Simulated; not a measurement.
Results of a calculation; reference values are marked as such.
B III, 3 electrons, occupied as 2s1 2p2 (not the ground configuration). Level of theory: scalar-relativistic Kohn-Sham, LDA (Slater exchange, Perdew-Wang correlation), spin-polarised, spherical densities, finite nucleus; open shells are filled with parallel spins first; Fermi nuclear charge, rms radius 2.406 fm (a radial shooting solver on a logarithmic mesh with Libxc functionals).

Normalised radial functions P(r) = r R(r), r in bohr:

| r | 2s up |
|---|---|
| 0.01639 | 0.1052 |
| 0.01986 | 0.1253 |
| 0.02406 | 0.1485 |
| 0.02939 | 0.1764 |
| 0.03561 | 0.2069 |
| 0.04315 | 0.2409 |
| 0.05228 | 0.2779 |
| 0.06386 | 0.3188 |
| 0.07737 | 0.3583 |
| 0.09375 | 0.3956 |
| 0.1145 | 0.4277 |
| 0.1387 | 0.4466 |
| 0.1681 | 0.4468 |
| 0.2037 | 0.4204 |
| 0.2488 | 0.3558 |
| 0.3015 | 0.2507 |
| 0.3653 | 0.1002 |
| 0.4461 | -0.1012 |
| 0.5406 | -0.3240 |
| 0.655 | -0.5505 |
| 0.7936 | -0.7469 |
| 0.9694 | -0.8796 |
| 1.175 | -0.9091 |
| 1.423 | -0.8349 |
| 1.738 | -0.6689 |
| 2.106 | -0.4690 |
| 2.552 | -0.2802 |
| 3.092 | -0.1389 |
| 3.777 | -0.0530 |
| 4.576 | -0.0161 |

2s up: eigenvalue -42.977 eV, 1 radial node at r = 0.406 bohr, <r> = 1.34 bohr, 90 % of the charge inside 2.07 bohr.

The run behind this took 0.04 s of wall time on one thread (processor not recorded).
